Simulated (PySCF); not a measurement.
F₃Hf (SMILES [F][Hf+]([F])[F]), charge +1, singlet, at a GFN2-xTB geometry (such geometries of metal compounds can be far from the true shape) (the multiplicity is a formal guess) (core potentials on Hf); HF/def2-SVP, IEF-PCM(dichloromethane) (PySCF).

Input for PySCF:
```python
from pyscf import gto, scf, solvent

mol = gto.M(
    atom='''
Hf    0.028092    0.243893    0.076301
F     1.519951   -0.798632   -0.316784
F    -0.817354   -0.996902    1.177513
F    -0.927336   -0.155608   -1.471139
''',
    basis='def2-svp',
    ecp={'Hf': 'def2-svp'},
    charge=1,
    spin=0,
    verbose=4,
)

mf = scf.RHF(mol)
mf = mf.PCM()
mf.with_solvent.method = 'IEF-PCM'
mf.with_solvent.eps = 8.93
mf.with_solvent.vdw_scale = 1.0
mf.kernel()
```

**Question.** Write the output that PySCF gives for this input, abridged.

**Answer.** 
```
PySCF version 2.14.0

[INPUT] verbose = 4
[INPUT] num. atoms = 4
[INPUT] num. electrons = 38
[INPUT] charge = 1
[INPUT] spin (= nelec alpha-beta = 2S) = 0
[INPUT] symmetry False subgroup None
[INPUT] Mole.unit = angstrom
[INPUT] Symbol           X                Y                Z      unit          X                Y                Z       unit  Magmom
[INPUT]  1 Hf     0.028092000000   0.243893000000   0.076301000000 AA    0.053086186291   0.460890973699   0.144187993030 Bohr   0.0
[INPUT]  2 F      1.519951000000  -0.798632000000  -0.316784000000 AA    2.872291112759  -1.509195754314  -0.598635000644 Bohr   0.0
[INPUT]  3 F     -0.817354000000  -0.996902000000   1.177513000000 AA   -1.544575206818  -1.883871753031   2.225177078115 Bohr   0.0
[INPUT]  4 F     -0.927336000000  -0.155608000000  -1.471139000000 AA   -1.752411065450  -0.294056502791  -2.780049801167 Bohr   0.0

nuclear repulsion = 138.315599811513
number of shells = 30
number of NR pGTOs = 129
number of NR cGTOs = 74
basis = def2-svp
ecp = {'Hf': 'def2-svp'}

******** <class 'pyscf.solvent._attach_solvent.PCMRHF'> ********
method = PCMRHF
initial guess = minao
damping factor = 0
level_shift factor = 0
DIIS = <class 'pyscf.scf.diis.CDIIS'>
diis_start_cycle = 1
diis_space = 8
diis_damp = 0
SCF conv_tol = 1e-09
SCF conv_tol_grad = None
SCF max_cycles = 50
direct_scf = True
direct_scf_tol = 1e-13
******** <class 'pyscf.solvent.pcm.PCM'> (In testing) ********

WARN: PCM is an experimental feature. It is still in testing.
Features and APIs may be changed in the future.

lebedev_order = 29 (302 grids per sphere)
eps = 8.93
frozen = False
Set gradient conv threshold to 3.16228e-05
Initial guess from minao.
PCM E_diel = -0.0729157471367674
Solvent Energy = -0.0729157471367674
init E= -332.505629916153
  HOMO = -0.706138686159045  LUMO = -0.116505849751285  gap/eV = 16.04473
PCM E_diel = -0.275986398605155
Solvent Energy = -0.275986398605155
cycle= 1 E= -345.564347727636  delta_E= -13.1  |g|= 0.923  |ddm|= 7.69
  HOMO = -0.555040510682623  LUMO = -0.00594962783671349  gap/eV = 14.94152
PCM E_diel = -0.217234145859376
Solvent Energy = -0.217234145859376
cycle= 2 E= -345.631712632222  delta_E= -0.0674  |g|= 0.583  |ddm|= 0.865
  HOMO = -0.662904460196262  LUMO = 0.00509136764046403  gap/eV = 18.17709
PCM E_diel = -0.238639556824045
Solvent Energy = -0.238639556824045
cycle= 3 E= -345.685537798304  delta_E= -0.0538  |g|= 0.0528  |ddm|= 0.37
  HOMO = -0.654644550415476  LUMO = 0.00652862095942552  gap/eV = 17.99144
PCM E_diel = -0.237060351377651
Solvent Energy = -0.237060351377651
cycle= 4 E= -345.686125699085  delta_E= -0.000588  |g|= 0.00559  |ddm|= 0.043
  HOMO = -0.654373442712518  LUMO = 0.00667391583135668  gap/eV = 17.98801
PCM E_diel = -0.237008575106552
Solvent Energy = -0.237008575106552
cycle= 5 E= -345.686147145113  delta_E= -2.14e-05  |g|= 0.000951  |ddm|= 0.0138
  HOMO = -0.654463104219684  LUMO = 0.00669660217304724  gap/eV = 17.99107
PCM E_diel = -0.237036748117768
Solvent Energy = -0.237036748117768
cycle= 6 E= -345.686147765078  delta_E= -6.2e-07  |g|= 0.000237  |ddm|= 0.00204
  HOMO = -0.654474801090037  LUMO = 0.00669307538624153  gap/eV = 17.99129
PCM E_diel = -0.237041886210987
Solvent Energy = -0.237041886210987
cycle= 7 E= -345.686147800654  delta_E= -3.56e-08  |g|= 5.56e-05  |ddm|= 0.000471
  HOMO = -0.65448420526664  LUMO = 0.00669180320145557  gap/eV = 17.99152
PCM E_diel = -0.237042019906821
Solvent Energy = -0.237042019906821
cycle= 8 E= -345.686147802628  delta_E= -1.97e-09  |g|= 1.65e-05  |ddm|= 0.000117
  HOMO = -0.654485400707227  LUMO = 0.00669246737292539  gap/eV = 17.99157
PCM E_diel = -0.237042044575423
Solvent Energy = -0.237042044575423
cycle= 9 E= -345.686147802788  delta_E= -1.6e-10  |g|= 6.02e-06  |ddm|= 3.46e-05
  HOMO = -0.65448538285989  LUMO = 0.00669244924673507  gap/eV = 17.99157
PCM E_diel = -0.23704196295375
Solvent Energy = -0.23704196295375
Extra cycle  E= -345.686147802794  delta_E= -6.71e-12  |g|= 3.84e-06  |ddm|= 5.76e-06
converged SCF energy = -345.686147802794
```
